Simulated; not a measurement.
Program: an electronic-structure code. Geometries: PBE0-D4/def2-TZVP. ΔE: electronic, gas phase. CCSD(T)/CBS is the MP2 limit (def2-TZVPP, def2-QZVPP) plus CCSD(T) − MP2 in def2-TZVPP, frozen cores. Functionals use def2-TZVPP. One conformer a species, not always the lowest.

Consider the formal exchange of groups at the Al–C bond: `CC[CH](F)[AlH2]` + `OC(F)F` → `O[C](F)(F)[AlH2]` + `CCCF`.

`CC[CH](F)[AlH2]`:

Cartesian coordinates in Å:
```
C 1.119 -1.350 -0.803
C 0.470 0.002 -0.550
C -0.508 -0.004 0.611
F 0.178 -0.385 1.784
Al -1.434 1.730 0.918
H 1.832 -1.300 -1.629
H 0.365 -2.102 -1.053
H 1.653 -1.693 0.085
H -0.076 0.329 -1.444
H 1.248 0.754 -0.372
H -1.247 -0.800 0.428
H -2.419 2.253 -0.215
H -1.180 2.566 2.240
```

`OC(F)F`:

Z-matrix (Å, degrees):
```
C
F 1 1.355
F 1 1.355 2 105.7
O 1 1.346 2 111.4 3 -121.2
H 1 1.091 2 109.4 3 117.7
H 4 0.966 1 108.8 2 58.9
```

`O[C](F)(F)[AlH2]`:

Cartesian coordinates in Å:
```
O 0.618 0.939 -1.007
C -0.255 0.003 -0.546
F -0.197 -1.109 -1.355
F -1.542 0.460 -0.717
Al 0.204 -0.387 1.383
H 0.415 1.141 -1.933
H -0.485 0.493 2.498
H 1.242 -1.540 1.676
```

`CCCF`:

Cartesian coordinates in Å:
```
C 0.946 -0.001 -0.874
C 0.045 -0.588 0.198
C -0.923 0.414 0.773
F -1.783 0.875 -0.214
H 0.356 0.396 -1.702
H 1.625 -0.755 -1.275
H 1.553 0.816 -0.474
H -0.524 -1.433 -0.202
H 0.643 -0.979 1.029
H -0.399 1.286 1.179
H -1.539 -0.030 1.561
```

| level | ΔE (kJ/mol) |
| --- | --- |
| r2SCAN-D4 | -3.9 |
| PBE0-D4 | -2.1 |
| ωB97M-V | -5.4 |
| PBE | -6.3 |
| CCSD(T)/def2-TZVPP | -1.8 |
| HF/def2-QZVPP | -3.6 |
| SCS-MP2/def2-QZVPP | -3.5 |
| CCSD/CBS(def2) | -4.3 |

What does CCSD(T)/CBS give? (Estimate.)

The program gave: -4.0 kJ/mol. The listed levels differ from it by 0.1, 1.9, -1.4, -2.3, 2.2, 0.4, 0.5, -0.3 kJ/mol.

Largest T1 diagnostic among the species: 0.013.

From PBE to PBE0 (25 % exact exchange), in def2-TZVPP and without D4, ΔE moves by +3.0 kJ/mol.

CCSD(T)/CBS has its own doubt, a few kJ/mol and more with outer-core shells, so smaller differences from it don't rank the levels.

Wall times of runs on species here (6 to 13 atoms): PBE0-D4/def2-TZVPP single point (4 runs), 1.4 to 3.8 s each; B97M-V/def2-TZVPP single point (3 runs), 3.9 to 11 s each; wB97M-V/def2-TZVPP single point (4 runs), 4.3 to 15 s each; MP2/def2-QZVPP single point (4 runs), 7.5 to 30 s each; PBE0-D4/def2-TZVP vibrational analysis (3 runs), 39 s to 2.4 min each; CCSD(T)/def2-TZVPP single point (4 runs), 18 s to 3.7 min each. They ran on 2 to 4 threads of Arm Neoverse V1 or Intel Xeon Platinum 8175M (where recorded). Some hosts were shared, and the program was a development build.
